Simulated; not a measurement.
Reactions of C$_{4}$H$_{6}$O$_{3}$, SMILES `O=COCC1CO1`.

Isolated molecules relaxed with PBE0-D4/def2-TZVP; ΔE leaves out vibrations. CCSD(T)/CBS adds triple-zeta CCSD(T) − MP2 to the extrapolated MP2 energy (def2 sets, frozen cores). This one scheme is used for every species, atoms too. DFT in def2-TZVPP. B3LYP here is the variant with VWN-RPA as its local correlation; programs differ in this. Open shells (•) are unrestricted, without spin–orbit coupling. Spin–orbit coupling would lower the free atoms: a little for C, O. def2 core potentials past Kr. Bonds to I are less sure, by a few kJ/mol each and by 10 to 20 or more in all where they break to atoms, as the def2 sets lack core-valence functions. One conformer a species, not always the lowest.

| reaction | CCSD(T)/CBS(def2) (kcal/mol) |
| --- | --- |
| `O=COCC1CO1` + H₂O → `O=COCO` + `C1CO1` | 8.7 |
| `O=COCC1CO1` + `N=C[SiH3]` → `O=C/N=C\[SiH3]` + `OCC1CO1` | ? |
| `O=COCC1CO1` + `SS` → `SSC1CO1` + `COC=O` | ? |
| `O=COCC1CO1` + NH₃ → `NCC1CO1` + `O=CO` | 0.1 |
| `O=COCC1CO1` → 4 C• + 6 H• + 3 O• | 1316.6 |
| `O=COCC1CO1` + `OCO` → `O=COCO` + `OCC1CO1` | -0.4 |
| `O=COCC1CO1` + H–F → `FCC1CO1` + `O=CO` | ? |
| `O=COCC1CO1` + H₂ → `COC=O` + `C1CO1` | -8.9 |
| `O=COCC1CO1` + HI → `IC1CO1` + `COC=O` | 5.2 |

(1) Fill in the missing values. (Estimate.)

Largest T1 diagnostic: 0.017, for `O=C/N=C\[SiH3]`.

## Answers

(1) The program gave: `O=COCC1CO1` + `N=C[SiH3]` → `O=C/N=C\[SiH3]` + `OCC1CO1`: +7.6 kcal/mol; `O=COCC1CO1` + `SS` → `SSC1CO1` + `COC=O`: +1.0 kcal/mol; `O=COCC1CO1` + H–F → `FCC1CO1` + `O=CO`: +3.6 kcal/mol.

Wall-clock times of runs on species here (2 to 13 atoms): PBE0-D4/def2-TZVPP single point (19 runs), 0.05 to 9.5 s each on 2 to 4 threads, plus one NVIDIA H100 GPU for one of the runs; PBE0-D4/def2-TZVP vibrational analysis (15 runs), 0.15 s to 4.2 min each on 2 to 4 threads. They ran on various AMD EPYC, Arm Neoverse and Intel Xeon processors (where recorded). Some hosts and some GPUs were shared, and the program was a development build.
